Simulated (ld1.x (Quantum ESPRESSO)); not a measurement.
PBE RRKJ dataset for zinc (Zn), fully relativistic all-electron reference.

ld1.x (Quantum ESPRESSO) 7.5 input, shortened:

```
&input
   title='Zn', zed=30., rel=2, dft='PBE', iswitch=3,
   config='[Ar] 3d10 4s1 4p0', rel_dist='average'
 /
 &inputp
   pseudotype=2, tm=.false., lloc=1,
   nlcc=.false.
 /
3
4S  1  0   1.00   0.00  1.55  1.55  0.0
3D  3  2  10.00   0.00  1.10  1.10  0.0
4P  2  1   0.00   0.00  2.80  2.80  0.0
 &test
   configts(1)='3d10 4s1 4p0'
 /
```

Open shells are filled in proportion to 2j + 1 (rel_dist='average').

All-electron outer shells of the reference configuration (PBE, scalar-relativistic, ld1.x):

```
shell  level (eV)  outermost node (bohr)  outermost maximum (bohr)
   3p      -93.08                   0.25                      0.59
   3d      -19.76                      –                      0.57
   4s      -14.00                   0.84                      1.99
   4p       -7.78                   0.91                      2.55
```

Q: Does the generator finish with these settings?

A: No. ld1.x (Quantum ESPRESSO) 7.5 stopped with "compute_chi: n is too large": the Bessel-function wave could not be built (negative determinant in compute_phi), and the routine for χ then failed on it.

Timing: the calculation behind this lasted 0.52 s of wall time on one thread (processor not recorded).
